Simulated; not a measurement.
All-electron atom: Xe in [Xe]. All-electron calculation, scalar-relativistic Kohn-Sham, PBE, spin-polarised, spherical densities, finite nucleus; Fermi nuclear charge, rms radius 4.7859 fm. Program: a radial shooting solver on a logarithmic mesh with Libxc functionals.

Radial electron density D(r) = 4 pi r^2 rho(r):

```
   r/bohr * D(r) (the largest magnitude, 90, reaches the edge; | marks zero)
0.0009264 |*
 0.001236 | *
 0.001648 |  *
  0.00218 |    *
 0.002908 |      *
 0.003879 |          *
 0.005173 |                *
   0.0069 |                       *
  0.00913 |                              *
  0.01218 |                                     *
  0.01624 |                                         *
  0.02166 |                                         *
  0.02889 |                                      *
  0.03853 |                                     *
  0.05099 |                                          *
    0.068 |                                                    *
   0.0907 |                                                      *
    0.121 |                                            *
   0.1613 |                                       *
   0.2135 |                                             *
   0.2847 |                                         *
   0.3798 |                      *
   0.5065 |               *
   0.6756 |                 *
   0.8939 |            *
    1.192 |     *
     1.59 |   *
    2.121 |  *
    2.829 |*
    3.743 *
    4.992 *
    6.658 *
```

D(r) has 4 maxima, at r = 0.0186, 0.0824, 0.237, 0.670 bohr, and minima at 0.0361, 0.155, 0.491 bohr, inside which lie 1.97, 11.15, 28.91 electrons.

Run time: the run behind this took 12 s on one thread (processor not recorded).
